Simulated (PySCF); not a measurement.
Positional isomers: propene hydroxy+silyl. Isolated molecules, 0 K electronic values unless said otherwise. One relaxed conformer stands for each flexible species; it need not be the lowest. Strings in code marks are SMILES.

Computed with PySCF with ωB97X-D3(BJ)/def2-TZVP // PBE0-D3(BJ)/def2-TZVP. All candidates: neutral, multiplicity 1. Excitations are Tamm–Dancoff values on a coarser integration grid. The basis has no diffuse functions, so Rydberg states are missing or too high.

The HOMO–LUMO gap is 11.42 eV. The brightest of the four lowest singlets (TDA) is 7.00 eV. The T1 excitation (TDA) is 4.19 eV.

**Question.** Name which member has these values.
A. `C/C=C(\O)[SiH3]` (Si–C–O–H torsion 180°)
B. `C=C[C@@H](O)[SiH3]` (C–C–C–Si torsion 120°, Si–C–O–H torsion -66°)
C. `OC/C=C\[SiH3]` (H–O–C–C torsion 73°, O–C–C–C torsion 8°)
D. `C/C(O)=C/[SiH3]` (C–C–O–H torsion 180°)

**Answer.** A, `C/C=C(\O)[SiH3]` (Si–C–O–H torsion 180°). The others give `OC/C=C\[SiH3]` (H–O–C–C torsion 73°, O–C–C–C torsion 8°): 11.59 eV, 7.09 eV, 4.29 eV; `C/C(O)=C/[SiH3]` (C–C–O–H torsion 180°): 11.26 eV, 6.79 eV, 4.17 eV; `C=C[C@@H](O)[SiH3]` (C–C–C–Si torsion 120°, Si–C–O–H torsion -66°): 11.62 eV, 7.95 eV, 4.53 eV
